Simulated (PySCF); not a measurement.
Cl2FH2InS, neutral, multiplicity 1. Atoms are numbered in the order given.

```xyz
7

In     0.2643     0.1509    -0.1162
F      0.6568     1.5509     1.2306
Cl     1.8105    -1.5941    -0.3488
Cl    -1.1800     0.8284    -1.8472
S     -1.6223    -0.5644     1.7809
H     -1.0650     0.5423     2.3436
H     -2.5591     0.1539     1.1144
```
Charge 0, spin multiplicity 1.

Coordinates come from a B3LYP-D3(BJ)/def2-SVP optimisation. The structure was generated by enumeration; whether it is a known compound was not checked. The def2 effective core potentials stand for the cores of In; spin–orbit coupling is left out.

Calculation: TDA-PBE/def2-SVPD (PySCF).

Vertical excitations. Gas-phase values at a fixed geometry.

```csv
state,energy (eV),λ (nm),f,main pairs
S1,4.39,282,0.008,HOMO→LUMO 96 %
S2,4.45,279,0.002,"HOMO−1→LUMO 80 %, HOMO−2→LUMO 16 %"
S3,4.54,273,0.031,"HOMO−2→LUMO 65 %, HOMO−3→LUMO 22 %"
S4,4.59,270,0.046,"HOMO−3→LUMO 73 %, HOMO−2→LUMO 14 %"
S5,5.09,244,0.059,HOMO−4→LUMO 88 %
S6,5.22,238,0.047,HOMO−5→LUMO 86 %
S7,5.87,211,0.001,HOMO→LUMO+1 96 %
S8,5.94,209,0.006,"HOMO−1→LUMO+1 61 %, HOMO−6→LUMO 33 %"
S9,5.97,208,0.001,"HOMO−2→LUMO+1 68 %, HOMO−6→LUMO 14 %"
S10,6.00,207,0.010,"HOMO−3→LUMO+1 60 %, HOMO−6→LUMO 14 %, HOMO−1→LUMO+1 11 %, HOMO−2→LUMO+1 10 %"
T1,4.07,305,0,HOMO→LUMO 99 %
T2,4.15,299,0,"HOMO−1→LUMO 85 %, HOMO−2→LUMO 15 %"
T3,4.16,298,0,"HOMO−2→LUMO 84 %, HOMO−1→LUMO 15 %"
T4,4.19,296,0,HOMO−3→LUMO 99 %
```
Triplets are in the Tamm–Dancoff approximation.
